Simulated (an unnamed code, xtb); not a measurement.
One start relaxed at several levels (xtb for GFN2-xTB, else the unnamed code in def2-TZVP; correlated levels with the program's default frozen cores; the unnamed code runs restricted): C2H7FSi (intended: SMILES C[C@@H](F)[SiH3]), positions of C2 and Si4 exchanged.

```xyz
11

C     -0.2302    -0.5411     1.2631
C     -0.1313     0.9009    -1.1393
F      0.3868    -1.6836    -0.7278
Si     0.5251    -0.4815    -0.0585
H     -0.1135     0.4142     1.8181
H      0.1779    -1.3635     1.8877
H     -1.3101    -0.7331     1.0849
H      1.6024    -0.2993     0.1383
H      0.0281     2.1858    -0.4422
H     -1.5557     0.6689    -1.4218
H      0.6205     0.9323    -2.4024
```
Charge 0, spin multiplicity 1.

MP2 started from a stationary point reached with B3LYP (VWN5)/def2-TZVP. Bonds are judged by distance (1.2 times the sum of covalent radii, 1.32 for bridging hydrogen, 1.5 where pieces are held stiffly; atoms across a flat four-ring of two O, N, S or halogen bridges, and doubly bridged s-block atoms, are not joined).

```
level         first stationary point  lowering from it (kcal/mol)  final structure  point group  C–Si bonds (Å)  F–Si bonds (Å)   C–H bonds (Å)  lowest mode (cm⁻¹)  rough cost (core-s, shared machine)
------------  ----------------------  ---------------------------  ---------------  -----------  --------------  --------------  --------------  ------------------  -----------------------------------
GFN2-xTB                     minimum                          0.0       C[SiH](C)F           Cs           1.893           1.621  1.086 to 1.087                  92                                    -
PBE                          minimum                          0.0       C[SiH](C)F           Cs           1.869           1.629  1.099 to 1.101                 138                                  200
B3LYP (VWN5)                 minimum                          0.0       C[SiH](C)F           Cs           1.864           1.616  1.092 to 1.093                 142                                  300
MP2                          minimum                          0.0       C[SiH](C)F           Cs               ?               ?               ?                   ?       900 (from a pre-relaxed start)
```

Question: Estimate the withheld MP2 entries.

Answer: 
- MP2, C–Si bonds (Å): 1.859
- MP2, F–Si bonds (Å): 1.611
- MP2, C–H bonds (Å): 1.091 to 1.093
- MP2, lowest mode (cm⁻¹): 146

GFN2-xTB: The intended structure (SMILES C[C@@H](F)[SiH3]) lies 38.3 kcal/mol higher at this level.
PBE: The intended structure (SMILES C[C@@H](F)[SiH3]) lies 65.3 kcal/mol higher at this level.
B3LYP (VWN5): The intended structure (SMILES C[C@@H](F)[SiH3]) lies 67.3 kcal/mol higher at this level.
MP2: The intended structure (SMILES C[C@@H](F)[SiH3]) lies 72.2 kcal/mol higher at this level.
